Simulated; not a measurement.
Computed with an electronic-structure code on PBE0-D4/def2-TZVP structures; ΔE is electronic, products minus reactants. CCSD(T)/CBS adds triple-zeta CCSD(T) − MP2 to the extrapolated MP2 energy (def2 sets, frozen cores). This one scheme is used for every species. Functionals use def2-TZVPP. def2 core potentials past Kr. For In outer-core shells are correlated without core-valence functions, which leaves a few kJ/mol of doubt a bond. Scalar relativity is left out up to krypton. One conformer a species, not always the lowest.

Reaction (substitution at a C–In bond): `[CH3][Zn][CH2][InH2]` + H–F → `[CH3][Zn][CH2]F` + `[InH3]`

`[CH3][Zn][CH2][InH2]`:

```xyz
11

C     2.444   -0.018   -0.892
Zn    0.526    0.141   -0.636
C    -1.387    0.297   -0.368
In   -2.025   -0.264    1.590
H     2.769   -1.055   -0.777
H     2.736    0.316   -1.891
H     2.988    0.587   -0.162
H    -1.665    1.339   -0.553
H    -1.879   -0.345   -1.106
H    -2.435   -1.910    1.934
H    -2.072    0.912    2.860
```

H–F:

```xyz
2

F    -0.084   -0.131    0.433
H     0.084    0.131   -0.433
```

`[CH3][Zn][CH2]F`:

```xyz
9

C    -1.083    0.727   -1.475
Zn   -0.045   -0.036   -0.026
C     1.028   -0.783    1.450
F     1.958    0.178    1.879
H    -0.773    1.755   -1.677
H    -2.148    0.739   -1.231
H    -0.956    0.151   -2.395
H     1.595   -1.673    1.156
H     0.423   -1.059    2.319
```

`[InH3]`:

Cartesian coordinates in Å:
```
In 0.000 0.000 0.000
H -0.354 1.622 -0.466
H 1.013 -0.304 1.361
H -0.660 -1.318 -0.895
```

| level | ΔE (kJ/mol) |
| --- | --- |
| PBE0-D4 | 110.2 |
| MP2/def2-TZVPP | 143.6 |

What does CCSD(T)/CBS give? (Best estimate.)

The calculation gave: +129.6 kJ/mol. The listed levels differ from it by -19.4, 14.0 kJ/mol.

Largest T1 diagnostic among the species: 0.014.

The D4 term adds +7.2 kJ/mol with B3LYP and +4.0 kJ/mol with PBE0; it sums over pairs of atoms, weighted by their polarisabilities, and B3LYP, whose exchange is more repulsive, gets the larger term. In def2-TZVPP, CCSD(T) changes the Hartree–Fock value by +40.7 kJ/mol (the triples alone add +5.5 kJ/mol) and MP2 changes it by +61.8 kJ/mol.

CCSD(T)/CBS has its own doubt, a few kJ/mol and more with outer-core shells, so smaller differences from it don't rank the levels.

B3LYP here is the variant with VWN-RPA as its local correlation; programs differ in this.

Wall-clock times of runs on species here (2 to 11 atoms): PBE0-D4/def2-TZVPP single point (4 runs), 0.15 to 4.5 s each on 2 to 4 threads; CCSD(T)/def2-TZVPP single point (2 runs), 0.25 to 3.8 s each on 2 threads; PBE0-D4/def2-TZVP relaxation (4 runs), 0.76 s to 1.7 min each on 2 to 4 threads; PBE0-D4/def2-TZVP vibrational analysis (3 runs), 1.2 s to 3.6 min each on 2 to 4 threads. They ran on Arm Neoverse V2 or Intel Xeon 6975P-C (where recorded). Some hosts were shared, so the times are rough. The program was a development build.
